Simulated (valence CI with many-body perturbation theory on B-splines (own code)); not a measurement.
## Cm XXV: E2, M1 decay

Computed by valence CI with perturbative core correlation (CI+MBPT): four valence electrons over a frozen Dirac-Fock core [Xe] 4f14, a basis of 9 s, 9 p, 10 d, 8 f, 5 g, 3 h, 1 i functions for each j, with the one-electron correlation potential Σ1 (screened to all orders), the two-electron term Σ2, the three-electron term Σ3, Breit, model QED; selected single and double excitations, second order for the rest (own B-spline code, finite nucleus).

No measured levels were compared; by estimate terms of the open shell hold to 2 to 4 % of their energy, and close levels can change places. Only levels of the ground parity were solved; by the run's estimate the other parity begins above the list, which can be wrong where configurations are misplaced.

Lines 51 to 100 of 118 in falling wavelength, among levels below 68.026 eV, chosen from the decays that carry over 1 % of a level's rate. Wavelengths and rates use the calculated energies, so an error of 5000 cm⁻¹ moves a line at 878.4 Å by 4.4 % and its rate by three times that or more. Electric multipoles are in the length gauge, E1 and E2 with the static RPA response of the core. Weak lines are less certain than strong ones. Lines between different terms over intervals too small for the method are left out, as are lines whose strength nearly cancels. The highest levels of a list are the least certain.

Levels are named by their leading jj configuration (3d3/2^4 stands for four electrons in 3d with j = 3/2), which in mixed levels can hold well under half, so a name can repeat and another be missing. Letters in brackets count levels of one name in rising energy.

```
λ vac (Å)                      Upper                      Lower  Type   A (s⁻¹)  Branch %
    878.4      (5d3/2^2 5d5/2^2) J=6        (5d3/2^3 5d5/2) J=4    E2  8.93e+00      76.2
    875.4    (5d3/2 5d5/2^3) J=3 [a]  (5d3/2^2 5d5/2^2) J=3 [a]    M1  2.09e+04      35.6
    871.9    (5d3/2 5d5/2^3) J=4 [a]  (5d3/2^2 5d5/2^2) J=4 [a]    M1  3.65e+04      70.1
    870.8  (5d3/2^2 5d5/2^2) J=2 [a]        (5d3/2^3 5d5/2) J=1    M1  3.33e+04      82.4
    868.4    (5d3/2 5d5/2^3) J=4 [b]  (5d3/2^2 5d5/2^2) J=4 [c]    M1  9.15e+03      25.0
    867.8  (5d3/2^2 5d5/2^2) J=2 [b]        (5d3/2^3 5d5/2) J=3    M1  1.13e+02       1.5
    852.9        (5d3/2 5d5/2^3) J=5      (5d3/2^2 5d5/2^2) J=5    M1  7.98e+03      27.7
    852.7    (5d3/2 5d5/2^3) J=2 [a]  (5d3/2^2 5d5/2^2) J=3 [b]    M1  1.41e+04      29.2
    849.0    (5d3/2 5d5/2^3) J=3 [b]  (5d3/2^2 5d5/2^2) J=2 [b]    M1  6.24e+03      17.5
    848.4              (5d5/2^4) J=2    (5d3/2 5d5/2^3) J=3 [b]    M1  5.88e+03       7.3
    846.5  (5d3/2^2 5d5/2^2) J=3 [b]        (5d3/2^3 5d5/2) J=2    M1  5.34e+02       3.3
    846.5              (5d5/2^4) J=4        (5d3/2 5d5/2^3) J=5    M1  9.51e+03      12.2
    839.6    (5d3/2 5d5/2^3) J=1 [b]  (5d3/2^2 5d5/2^2) J=2 [c]    M1  1.24e+04      28.6
    836.8    (5d3/2 5d5/2^3) J=3 [b]  (5d3/2^2 5d5/2^2) J=4 [b]    M1  4.61e+03      12.9
    834.8        (5d3/2 5d5/2^3) J=6      (5d3/2^2 5d5/2^2) J=5    M1  1.36e+04      54.8
    833.6    (5d3/2 5d5/2^3) J=3 [c]  (5d3/2^2 5d5/2^2) J=2 [c]    M1  9.01e+03      30.1
    830.0  (5d3/2^2 5d5/2^2) J=3 [b]        (5d3/2^3 5d5/2) J=4    M1  1.24e+04      76.8
    824.2    (5d3/2 5d5/2^3) J=3 [a]  (5d3/2^2 5d5/2^2) J=2 [a]    M1  3.33e+04      56.6
    822.9    (5d3/2 5d5/2^3) J=3 [b]  (5d3/2^2 5d5/2^2) J=3 [b]    M1  1.36e+04      38.0
    820.6  (5d3/2^2 5d5/2^2) J=2 [b]        (5d3/2^3 5d5/2) J=2    M1  5.70e+03      77.5
    818.9              (5d5/2^4) J=2    (5d3/2 5d5/2^3) J=2 [a]    M1  2.04e+04      25.4
    816.3  (5d3/2^2 5d5/2^2) J=4 [b]        (5d3/2^3 5d5/2) J=4    M1  1.56e+02       3.0
    814.2        (5d3/2^3 5d5/2) J=2              (5d3/2^4) J=0    E2  5.22e+01      13.2
    801.7    (5d3/2 5d5/2^3) J=2 [a]      (5d3/2^2 5d5/2^2) J=1    M1  6.05e+03      12.5
    776.4    (5d3/2 5d5/2^3) J=2 [b]  (5d3/2^2 5d5/2^2) J=2 [c]    M1  1.38e+04      43.0
    775.9        (5d3/2 5d5/2^3) J=5  (5d3/2^2 5d5/2^2) J=4 [a]    M1  4.72e+03      16.4
    765.6    (5d3/2 5d5/2^3) J=1 [a]  (5d3/2^2 5d5/2^2) J=2 [a]    M1  2.97e+04      39.8
    764.5              (5d5/2^4) J=4    (5d3/2 5d5/2^3) J=3 [a]    M1  2.47e+04      31.5
    756.9    (5d3/2 5d5/2^3) J=1 [a]  (5d3/2^2 5d5/2^2) J=0 [a]    M1  2.73e+04      36.6
    755.7              (5d5/2^4) J=4    (5d3/2 5d5/2^3) J=4 [a]    M1  3.88e+04      49.5
    719.2  (5d3/2^2 5d5/2^2) J=2 [c]        (5d3/2^3 5d5/2) J=3    M1  2.41e+04      73.5
    717.1              (5d5/2^4) J=2    (5d3/2 5d5/2^3) J=1 [a]    M1  2.85e+04      35.4
    714.5              (5d5/2^4) J=0    (5d3/2 5d5/2^3) J=1 [b]    M1  7.19e+04      69.5
    709.9    (5d3/2 5d5/2^3) J=2 [a]  (5d3/2^2 5d5/2^2) J=3 [a]    M1  1.30e+04      27.0
    699.7    (5d3/2 5d5/2^3) J=1 [b]  (5d3/2^2 5d5/2^2) J=2 [b]    M1  9.84e+02       2.3
    694.6        (5d3/2 5d5/2^3) J=0      (5d3/2^2 5d5/2^2) J=1    M1  2.57e+04      95.2
    689.2    (5d3/2 5d5/2^3) J=3 [b]  (5d3/2^2 5d5/2^2) J=3 [a]    M1  3.95e+03      11.1
    687.4    (5d3/2 5d5/2^3) J=3 [c]  (5d3/2^2 5d5/2^2) J=4 [b]    M1  1.41e+03       4.7
    686.4  (5d3/2^2 5d5/2^2) J=2 [c]        (5d3/2^3 5d5/2) J=2    M1  8.03e+03      24.5
    679.9    (5d3/2 5d5/2^3) J=3 [b]  (5d3/2^2 5d5/2^2) J=4 [a]    M1  4.56e+03      12.8
    679.6  (5d3/2^2 5d5/2^2) J=4 [c]        (5d3/2^3 5d5/2) J=3    M1  8.37e+03      89.8
    672.3              (5d5/2^4) J=2    (5d3/2 5d5/2^3) J=3 [a]    M1  2.07e+04      25.7
    670.1  (5d3/2^2 5d5/2^2) J=2 [b]        (5d3/2^3 5d5/2) J=1    M1  1.18e+03      16.1
    663.2    (5d3/2 5d5/2^3) J=4 [b]  (5d3/2^2 5d5/2^2) J=3 [b]    M1  9.78e+03      26.8
    657.1    (5d3/2 5d5/2^3) J=3 [b]  (5d3/2^2 5d5/2^2) J=2 [a]    M1  8.66e+02       2.4
    655.2    (5d3/2 5d5/2^3) J=2 [b]  (5d3/2^2 5d5/2^2) J=2 [b]    M1  9.47e+02       3.0
    648.9    (5d3/2 5d5/2^3) J=1 [b]      (5d3/2^2 5d5/2^2) J=1    M1  6.45e+03      14.8
    639.6    (5d3/2 5d5/2^3) J=2 [b]  (5d3/2^2 5d5/2^2) J=3 [b]    M1  2.99e+03       9.3
    610.5    (5d3/2 5d5/2^3) J=2 [b]      (5d3/2^2 5d5/2^2) J=1    M1  6.38e+03      19.9
    607.1    (5d3/2 5d5/2^3) J=4 [b]      (5d3/2^2 5d5/2^2) J=5    M1  1.25e+04      34.3
```

Cost: the calculation behind this took 2.7 min of wall time on one thread of Arm Neoverse V2. The host was shared with other jobs, which can slow a run.
